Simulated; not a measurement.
Consider the ligand exchange at a B–N bond: `BN[SiH2]C` + `B1N[SiH2]1` → `BN1B[SiH2]1` + `C[SiH2]N`.

Gas-phase electronic energies from the program, PBE0-D4/def2-TZVP geometries. CBS: MP2 limit from def2 TZ/QZ plus the TZ coupled-cluster correction, frozen cores. This one scheme is used for every species. DFT in def2-TZVPP. One conformer a species, not always the lowest.

`BN[SiH2]C`:

Z-matrix (Å, degrees):
```
Si
N 1 1.750
C 1 1.864 2 111.8
H 1 1.489 2 108.3 3 -120.2
H 1 1.483 2 106.7 3 121.6
B 2 1.397 1 126.8 3 -107.1
H 2 1.011 1 116.6 3 72.0
H 3 1.093 1 110.5 2 -178.9
H 3 1.092 1 110.8 2 61.1
H 3 1.093 1 111.1 2 -59.1
H 6 1.199 2 119.8 1 179.0
H 6 1.198 2 119.0 1 -0.9
```

`B1N[SiH2]1`:

```xyz
7

B     0.235   -0.303   -1.080
N     0.835    0.276    0.016
Si   -0.807   -0.076    0.527
H     0.557   -0.589   -2.187
H     1.740    0.654    0.256
H    -1.635    1.114    0.849
H    -0.925   -1.076    1.619
```

`BN1B[SiH2]1`:

Cartesian coordinates in Å:
```
B -1.248 0.994 0.281
N -0.142 0.107 0.156
B 0.707 -0.617 1.009
Si 1.004 -0.769 -0.889
H -1.758 1.452 -0.700
H -1.648 1.264 1.377
H 0.794 -0.740 2.187
H 0.378 -1.798 -1.754
H 1.913 0.107 -1.667
```

`C[SiH2]N`:

```xyz
10

C    -0.619   -1.193    0.389
Si   -0.266    0.431   -0.472
N     1.191    1.231   -0.027
H    -1.564   -1.616    0.036
H    -0.695   -1.058    1.471
H     0.170   -1.923    0.193
H    -1.383    1.370   -0.178
H    -0.191    0.179   -1.937
H     1.272    1.694    0.863
H     2.084    0.884   -0.338
```

```
        level  ΔE (kJ/mol)
         BLYP         55.0
       r2SCAN         56.4
HF/def2-QZVPP         39.8
MP2/CBS(def2)         52.6
```

**Question.** What does CCSD(T)/CBS give? (Best estimate.)

**Answer.** The calculation gave: +54.4 kJ/mol. The listed levels differ from it by 0.6, 2.0, -14.6, -1.8 kJ/mol.

Largest T1 diagnostic among the species: 0.014.

In def2-TZVPP, CCSD(T) changes the Hartree–Fock value by +15.8 kJ/mol (the triples alone add +2.1 kJ/mol) and MP2 changes it by +14.0 kJ/mol. From BLYP to BHLYP (50 % exact exchange), in def2-TZVPP and without D4, ΔE moves by −5.2 kJ/mol.

CCSD(T)/CBS has its own doubt, a few kJ/mol and more with outer-core shells, so smaller differences from it don't rank the levels.

Wall times of runs on species here (7 to 12 atoms): PBE0-D4/def2-TZVPP single point (4 runs), 1.8 to 5 s each on 2 threads; CCSD(T)/def2-QZVPP single point, 17 s on one NVIDIA H100 GPU, with 2 threads; MP2/def2-QZVPP single point (3 runs), 8.5 to 20 s each on 2 threads; PBE0-D4/def2-TZVP relaxation (4 runs), 14 to 39 s each on 2 threads; CCSD(T)/def2-TZVPP single point (4 runs), 3.9 to 58 s each on 2 threads, plus one NVIDIA H100 GPU for one of the runs; PBE0-D4/def2-TZVP vibrational analysis (4 runs), 46 s to 3.8 min each on 2 threads. They ran on Arm Neoverse V1 or Arm Neoverse V2 (where recorded). Some hosts and some GPUs were shared, and the program was a development build.
